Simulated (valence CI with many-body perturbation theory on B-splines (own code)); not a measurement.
**Energy levels of At3+**

Computed by configuration interaction combined with many-body perturbation theory (CI+MBPT): four valence electrons over a frozen Dirac-Fock core [Xe] 4f14 5d10, a basis of 11 s, 11 p, 9 d, 7 f, 5 g, 2 h, 1 i functions for each j, with the one-electron correlation potential Σ1, the two-electron term Σ2, the three-electron term Σ3, Breit, model QED; selected CI, second order for the rest, scaled by the run's own slope (own B-spline code, finite nucleus).

No measured levels were compared; by estimate levels hold to about 250 cm⁻¹ or 0.2 % of their energy and the worst to 1 %, as in measured heavy ions of charge 2 to 7; those with d or f electrons hold less well. Core correlation moves these levels by up to 15000 cm⁻¹, and in measured spectra 5 to 20 % of such shifts remained as error; rates that hang on mixing are uncertain with them. Among the levels kept, up to 280 cm⁻¹ of a level comes from second order outside the variational space, and about a tenth of that is noise between levels of different J, which matters for small intervals. The list stops below the first excitations out of the core.

Levels 1 to 45 of 61, with energies above the lowest level, (6s^2 6p1/2^2) J=0. "Leading %" is the weight of the configuration and term that name the level; weights of strongly mixed levels are sums over their largest components and can fall short. In the jj column 3d3/2^4 stands for four electrons in 3d with j = 3/2. Lifetimes count E1, E2, E3, M1 and M2 decay at the calculated energies, and are blank where another channel may lead or the interval is too uncertain; long ones can be off by a factor of two.

| No. | Configuration | Term | J | E (cm⁻¹) | Leading % | Lifetime | g | Leading jj |
| --- | --- | --- | --- | --- | --- | --- | --- | --- |
| 1 | 6s2 6p2 | 3P | 0 | 0.0 | 77 |  |  | 6s^2 6p1/2^2 (96 %) |
| 2 | 6s2 6p2 | 3P | 1 | 26780 | 98 | 3.74 ms | 1.501 | 6s^2 6p1/2 6p3/2 (98 %) |
| 3 | 6s2 6p2 | 1D | 2 | 31681 | 53 | 77.6 ms | 1.225 | 6s^2 6p1/2 6p3/2 (96 %) |
| 4 | 6s2 6p2 | 3P | 2 | 62873 | 53 | 1.46 ms | 1.276 | 6s^2 6p3/2^2 (96 %) |
| 5 | 6s2 6p2 | 1S | 0 | 75791 | 76 | 677 μs |  | 6s^2 6p3/2^2 (95 %) |
| 6 | 6s 6p3 | 5S° | 2 | 114156 | 60 | 9.83 ns | 1.763 | 6s 6p1/2^2 6p3/2 (77 %) |
| 7 | 6s 6p3 | 3D° | 1 | 129154 | 48 | 1.32 ns | 0.829 | 6s 6p1/2^2 6p3/2 (64 %) |
| 8 | 6s 6p3 | 3D° | 2 | 137909 | 34 | 5.15 ns | 1.395 | 6s 6p1/2 6p3/2^2 (59 %) |
| 9 | 6s2 6p 6d | 3F° | 2 | 138775 | 63 | 4.33 ns | 0.809 | 6s^2 6p1/2 6d3/2 (91 %) |
| 10 | 6s 6p3 | 3D° | 3 | 144133 | 35 | 972 ps | 1.230 | 6s^2 6p1/2 6d5/2 (58 %) |
| 11 | 6s2 6p 7s | 3P° | 0 | 145754 | 95 | 290 ps |  | 6s^2 6p1/2 7s (95 %) |
| 12 | 6s2 6p 7s | 3P° | 1 | 146477 | 65 | 258 ps | 1.343 | 6s^2 6p1/2 7s (94 %) |
| 13 | 6s2 6p 6d | 3D° | 1 | 153201 | 45 | 60.1 ps | 0.913 | 6s^2 6p1/2 6d3/2 (70 %) |
| 14 | 6s 6p3 | 3D° | 2 | 154281 | 32 | 172 ps | 1.172 | 6s^2 6p1/2 6d5/2 (50 %) |
| 15 | 6s 6p3 | 3D° | 3 | 154615 | 50 | 386 ps | 1.209 | 6s 6p1/2 6p3/2^2 (50 %) |
| 16 | 6s 6p3 | 3P° | 0 | 159890 | 81 | 700 ps |  | 6s 6p1/2 6p3/2^2 (81 %) |
| 17 | 6s 6p3 | 3P° | 1 | 163424 | 40 | 490 ps | 1.260 | 6s 6p1/2 6p3/2^2 (65 %) |
| 18 | 6s 6p3 | 1D° | 2 | 166364 | 34 | 154 ps | 1.164 | 6s 6p1/2 6p3/2^2 (40 %) |
| 19 | 6s2 6p 7p | 3D | 1 | 174078 | 69 | 1.95 ns | 0.672 | 6s^2 6p1/2 7p1/2 (96 %) |
| 20 | 6s 6p3 | 3S° | 1 | 174311 | 39 | 99.8 ps | 1.443 | 6s 6p1/2 6p3/2^2 (71 %) |
| 21 | 6s2 6p 6d | 3P° | 2 | 176029 | 33 | 756 ps | 1.325 | 6s^2 6p3/2 6d5/2 (67 %) |
| 22 | 6s2 6p 6d | 3F° | 4 | 176666 | 96 | 3.23 ms | 1.250 | 6s^2 6p3/2 6d5/2 (96 %) |
| 23 | 5f 6s2 6p | 3G | 3 | 178565 | 66 | 3.53 ns | 0.837 | 5f5/2 6s^2 6p1/2 (95 %) |
| 24 | 6s2 6p 7p | 3P | 0 | 178903 | 73 | 1.80 ns |  | 6s^2 6p1/2 7p1/2 (96 %) |
| 25 | 6s2 6p 7s | 1P° | 1 | 180479 | 44 | 123 ps | 1.122 | 6s^2 6p3/2 7s (65 %) |
| 26 | 6s2 6p 7s | 3P° | 2 | 180844 | 91 | 286 ps | 1.486 | 6s^2 6p3/2 7s (91 %) |
| 27 | 5f 6s2 6p | 3D | 3 | 181657 | 41 | 3.25 ns | 1.164 | 5f7/2 6s^2 6p1/2 (94 %) |
| 28 | 6s2 6p 6d | 3D° | 3 | 181675 | 39 | 87.6 ps | 1.184 | 6s^2 6p3/2 6d3/2 (70 %) |
| 29 | 5f 6s2 6p | 3G | 4 | 182878 | 48 | 4.27 ns | 1.101 | 5f7/2 6s^2 6p1/2 (93 %) |
| 30 | 5f 6s2 6p | 3F | 2 | 183184 | 33 | 2.18 ns | 0.974 | 5f5/2 6s^2 6p1/2 (56 %) |
| 31 | 6s2 6p 6d | 3D° | 2 | 184308 | 37 | 61.0 ps | 1.118 | 6s^2 6p3/2 6d3/2 (62 %) |
| 32 | 6s2 6p 7p | 3P | 1 | 184470 | 48 | 1.09 ns | 1.457 | 6s^2 6p1/2 7p3/2 (96 %) |
| 33 | 6s2 6p 6d | 3P° | 1 | 185056 | 47 | 83.7 ps | 1.218 | 6s^2 6p3/2 6d3/2 (63 %) |
| 34 | 6s2 6p 6d | 3P° | 0 | 185107 | 82 | 80.9 ps |  | 6s^2 6p3/2 6d3/2 (82 %) |
| 35 | 6s2 6p 7p | 3D | 2 | 185981 | 33 | 1.29 ns | 1.036 | 6s^2 6p1/2 7p3/2 (58 %) |
| 36 | 6s2 6p 6d | 1F° | 3 | 191471 | 57 | 80.3 ps | 1.129 | 6s^2 6p3/2 6d5/2 (73 %) |
| 37 | 6s2 6p 6d | 1P° | 1 | 196001 | 46 | 90.6 ps | 1.181 | 6s^2 6p3/2 6d5/2 (63 %) |
| 38 | 6s 6p3 | 3P° | 2 | 202218 | 32 | 81.1 ps | 1.271 | 6s 6p3/2^3 (61 %) |
| 39 | 6s2 6p 7p | 3P | 1 | 210929 | 46 | 1.68 ns | 1.298 | 6s^2 6p3/2 7p1/2 (89 %) |
| 40 | 5f 6s2 6p | 1F | 3 | 211283 | 47 | 3.41 ns | 0.962 | 5f5/2 6s^2 6p3/2 (72 %) |
| 41 | 6s2 6p 7p | 3D | 2 | 211498 | 41 | 1.82 ns | 1.206 | 6s^2 6p3/2 7p1/2 (92 %) |
| 42 | 5f 6s2 6p | 3F | 4 | 212808 | 58 | 3.59 ns | 1.174 | 5f7/2 6s^2 6p3/2 (60 %) |
| 43 | 5f 6s2 6p | 3G | 5 | 212885 | 94 | 4.59 ns | 1.200 | 5f7/2 6s^2 6p3/2 (94 %) |
| 44 | 6s 6p3 | 1P° | 1 | 214887 | 49 | 64.1 ps | 1.192 | 6s 6p3/2^3 (76 %) |
| 45 | 5f 6s2 6p | 3D | 3 | 215160 | 46 | 3.00 ns | 1.211 | 5f7/2 6s^2 6p3/2 (66 %) |

Where two levels of one J and parity lie close, their mixing, g and order are uncertain.

The ionisation energy to 6s2 6p 2P°_1/2 of the next ion comes out as 39.827 eV (NIST: 39.65 eV (semi-empirical), further off than twice its uncertainty). All 61 levels together are meant to be complete up to 233101 cm⁻¹.

The calculation behind this needed 8.3 min (wall time) on one thread of Intel Xeon at 2.3 GHz. The host was shared with other jobs.
